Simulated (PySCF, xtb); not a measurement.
C5H7F, SMILES C=C(F)/C=C/C.

GFN2-xTB (xtb) at its own geometry gives an orbital gap of 3.66 eV and a dipole moment of 2.22 D.

Geometry optimised at r2SCAN-D4/def2-SVP. One conformer was computed; it need not be the lowest.

Question: What does PBE/def2-TZVP in PySCF give? (An estimate is asked for; the answer gives what the named calculation found.)

Answer: gap 3.80 eV (levels -5.61 and -1.80 eV), dipole 1.54 D.
